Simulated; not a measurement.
The numbers below are computed, except where a source is named.
Species: Hf I. Configuration: [Xe] 4f14 5d2 6p2 (not the ground configuration).

Level of theory: Dirac Kohn-Sham, PBE, spin-unpolarised, spherical densities, finite nucleus; open shells fill j = l - 1/2 first; Fermi nuclear charge, rms radius 5.347 fm (a radial shooting solver on a logarithmic mesh with Libxc functionals).

Energy parts (hartree):
| part | energy |
|---|---|
| total | -15095.3699 |
| kinetic | 16878.9630 |
| electron-nucleus | -37583.1621 |
| Hartree | 5918.4227 |
| exchange-correlation | -309.5935 |

Orbitals (lengths in bohr, moments of r in powers of bohr; <r^-3> diverges for s and p1/2):
1s1/2: occ. 2; eigenvalue (hartree) -2395.336; <r> 0.01899
2s1/2: occ. 2; eigenvalue (hartree) -409.4670; <r> 0.07978
2p1/2: occ. 2; eigenvalue (hartree) -391.1467; <r> 0.06612
2p3/2: occ. 4; eigenvalue (hartree) -347.3489; <r> 0.07385; <r^-3> 14850
3s1/2: occ. 2; eigenvalue (hartree) -93.35349; <r> 0.2082
3p1/2: occ. 2; eigenvalue (hartree) -85.21449; <r> 0.1981
3p3/2: occ. 4; eigenvalue (hartree) -75.82855; <r> 0.2124; <r^-3> 3320
3d3/2: occ. 4; eigenvalue (hartree) -62.02640; <r> 0.1863; <r^-3> 571.2
3d5/2: occ. 6; eigenvalue (hartree) -59.97927; <r> 0.1908; <r^-3> 490.4
4s1/2: occ. 2; eigenvalue (hartree) -18.86778; <r> 0.4682
4p1/2: occ. 2; eigenvalue (hartree) -15.53021; <r> 0.4746
4p3/2: occ. 4; eigenvalue (hartree) -13.38254; <r> 0.5075; <r^-3> 759.7
4d3/2: occ. 4; eigenvalue (hartree) -7.89173; <r> 0.5285; <r^-3> 113.4
4d5/2: occ. 6; eigenvalue (hartree) -7.49839; <r> 0.5400; <r^-3> 95.41
4f5/2: occ. 6; eigenvalue (hartree) -0.73001; <r> 0.6706; <r^-3> 15.99
4f7/2: occ. 8; eigenvalue (hartree) -0.66592; <r> 0.6834; <r^-3> 15.22
5s1/2: occ. 2; eigenvalue (hartree) -2.53441; <r> 1.136
5p1/2: occ. 2; eigenvalue (hartree) -1.59063; <r> 1.266
5p3/2: occ. 4; eigenvalue (hartree) -1.30516; <r> 1.375; <r^-3> 98.70
5d3/2: occ. 2; eigenvalue (hartree) -0.17412; <r> 2.302; <r^-3> 5.494
5d5/2: occ. 0; eigenvalue (hartree) -0.15598; <r> 2.407; <r^-3> 4.375
6p1/2: occ. 2; eigenvalue (hartree) -0.09997; <r> 4.446
6p3/2: occ. 0; eigenvalue (hartree) -0.08295; <r> 4.841; <r^-3> 5.877

The highest occupied level is 6p1/2 at -2.720 eV. The configuration is held as typed, so some empty levels lie below it. Summed over all electrons, <r^2> = 88.39 bohr^2, which gives a Langevin (diamagnetic) susceptibility term of -70 x 10^-6 cm^3/mol.

Run time: the calculation behind this took 0.18 s of wall time on one thread (processor not recorded).
